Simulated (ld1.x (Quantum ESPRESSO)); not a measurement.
**Ta ultrasoft: all-electron and pseudo phase curves**

| Property | Result |
| --- | --- |
| Element | tantalum |
| Generator | ld1.x (Quantum ESPRESSO) 7.5 |
| Type | ultrasoft |
| Functional | PBE |
| Relativity | scalar-relativistic |
| Frozen core | [Kr] 4d10 |
| Valence charge | 27 |
| Reference configuration | 4f14 5s2 5p6 5d3 6s1 6p0 (charge +1) |
| Partial waves | 5s (bound): rcut 1.45, rcutus 1.65 bohr; 6s (bound): rcut 1.45, rcutus 1.65 bohr; 5p (bound): rcut 2.25, rcutus 2.40 bohr; 6p (bound, empty): rcut 2.25, rcutus 2.40 bohr; 5d (bound): rcut 2.30, rcutus 2.90 bohr; 5d channel at -0.3 Ry: rcut 2.30, rcutus 2.90 bohr; 4f (bound): rcut 0.50, rcutus 0.60 bohr; 4f channel at -0.9 Ry: rcut 0.50, rcutus 0.60 bohr |
| Local potential | all-electron potential smoothed inside 2.10 bohr (lloc = -1) |
| Core correction | Bessel-smoothed model core inside 0.45 bohr |
| Augmentation charge | PSQ, inside the norm-conserving radii |

The phase is arctan(r·u′/u) with u = r·R(r), unwrapped; energies in Ry, scanned from -8 to 5 Ry. A pole is an energy at which the radial function vanishes at the test radius. The pseudo phase is shifted by a multiple of π to meet the all-electron one at the reference energy, and phase errors are pseudo minus all-electron; the curves can meet again beyond the range given. Levels narrower than the energy grid can be missing from the lists of poles.

| channel | radius (bohr) | reference energy (Ry) | poles, all-electron | poles, pseudo | unbroken range about the reference energy with phases within 0.05 rad | phase error 1 Ry above the reference energy (rad) |
| --- | --- | --- | --- | --- | --- | --- |
| s | 3.17 | -0.85 | -5.90, 0.36 | -5.90, -4.46, 0.36 | above -4.4 | +0.000 |
| p | 3.17 | -0.49 | -3.40, 1.55 | -3.40, -0.62, -0.54, 0.39 | -0.5 to -0.4 | -0.287 |
| d | 3.17 | -0.77 | -0.47, 3.70 | -0.47, 2.55 | below 0.9 | -0.001 |
| f | 3.17 | -2.35 | -2.34, 2.22 | -2.34, 2.23 | below 3.9 | +0.000 |

The ghost test of this file was not conclusive. Its overlap operator is not positive definite in a basis up to 400 Ry (lowest eigenvalue s -0.18, p -1394.66), so the file is unfit for use: the generalised eigenproblem breaks down once the basis is large enough, and its test numbers describe a broken file.

Phases in the p channel:

| E (Ry) | all-electron | pseudo |
| --- | --- | --- |
| -8.00 | 1.451 | 7.735 |
| -7.76 | 1.449 | 7.733 |
| -7.52 | 1.447 | 7.731 |
| -7.28 | 1.444 | 7.728 |
| -7.04 | 1.442 | 7.726 |
| -6.80 | 1.439 | 7.723 |
| -6.56 | 1.436 | 7.720 |
| -6.32 | 1.433 | 7.717 |
| -6.08 | 1.430 | 7.714 |
| -5.84 | 1.426 | 7.710 |
| -5.60 | 1.422 | 7.707 |
| -5.36 | 1.418 | 7.702 |
| -5.12 | 1.413 | 7.698 |
| -4.88 | 1.408 | 7.693 |
| -4.64 | 1.402 | 7.687 |
| -4.40 | 1.395 | 7.680 |
| -4.16 | 1.386 | 7.672 |
| -3.92 | 1.373 | 7.660 |
| -3.68 | 1.347 | 7.635 |
| -3.44 | -0.891 | 5.401 |
| -3.20 | -1.742 | 4.545 |
| -2.96 | -1.770 | 4.519 |
| -2.72 | -1.789 | 4.502 |
| -2.48 | -1.808 | 4.486 |
| -2.24 | -1.829 | 4.467 |
| -2.00 | -1.854 | 4.446 |
| -1.76 | -1.887 | 4.420 |
| -1.52 | -1.930 | 4.385 |
| -1.28 | -1.991 | 4.337 |
| -1.04 | -2.085 | 4.263 |
| -0.80 | -2.248 | 4.136 |
| -0.56 | -2.572 | 0.347 |
| -0.32 | -3.208 | -3.380 |
| -0.08 | -3.886 | -4.242 |
| 0.16 | -4.248 | -4.565 |
| 0.40 | -4.429 | -4.719 |
| 0.64 | -4.533 | -4.823 |
| 0.88 | -4.600 | -4.916 |
| 1.12 | -4.649 | -5.022 |
| 1.36 | -4.687 | -5.169 |
| 1.60 | -4.718 | -5.416 |
| 1.84 | -4.746 | -5.887 |
| 2.08 | -4.772 | -6.580 |
| 2.32 | -4.797 | -7.082 |
| 2.56 | -4.824 | -7.340 |
| 2.80 | -4.854 | -7.481 |
| 3.04 | -4.889 | -7.568 |
| 3.28 | -4.934 | -7.627 |
| 3.52 | -4.996 | -7.670 |
| 3.76 | -5.090 | -7.702 |
| 4.00 | -5.255 | -7.728 |
| 4.24 | -5.597 | -7.749 |
| 4.48 | -6.310 | -7.766 |
| 4.72 | -7.015 | -7.782 |
| 4.96 | -7.351 | -7.795 |

The calculation behind this needed 2.3 s (wall time) on one thread (processor not recorded).
